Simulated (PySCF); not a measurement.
Isomers of C10H11N, from PBE0-D3(BJ)/def2-SVP geometry optimisation, gas phase (PySCF 2.14.0). One conformer each, no zero-point energy, no frequencies.

Question: Which is lower in electronic energy at this level?
A. `[CH3:1][CH:2]([CH3:3])[c:4]1[cH:5][cH:6][c:7]([C:8]#[N:9])[cH:10][cH:11]1` with C1–C2–C4–C5 -63° (4-isopropylbenzonitrile): A = 3292, B = 546.8, C = 521.8 MHz, dipole 5.21 D
B. `C#Cc1ccc(N(C)C)cc1`: A = 3486, B = 578.9, C = 499.6 MHz, dipole 3.62 D

Answer: A. That is 4-isopropylbenzonitrile (`c1c(C#N)ccc(C(C)C)c1`), 43.0 kcal/mol below the other.

| SMILES | mapped SMILES | E (Eh) | relative (kcal/mol) | relative (kJ/mol) | dipole (D) |
| --- | --- | --- | --- | --- | --- |
| CC(C)c1ccc(C#N)cc1 | [CH3:1][CH:2]([CH3:3])[c:4]1[cH:5][cH:6][c:7]([C:8]#[N:9])[cH:10][cH:11]1 | -441.60757 | 0.0 | 0.0 | 5.21 |
| C#Cc1ccc(N(C)C)cc1 | [CH:1]#[C:2][c:3]1[cH:4][cH:5][c:6]([N:7]([CH3:8])[CH3:9])[cH:10][cH:11]1 | -441.53912 | 43.0 | 179.7 | 3.62 |

As drawn, the lower has a C≡N group, which the higher lacks; the higher has a C≡C bond, which the lower lacks.

Cost: of two timed runs behind this (PBE0-D3(BJ)/def2-SVP geometry optimisation; inputs of 22 atoms), the shorter took 1.7 min of wall time and the longer 3.5 min, on one thread of Arm Neoverse V2. The hosts were shared with other jobs.
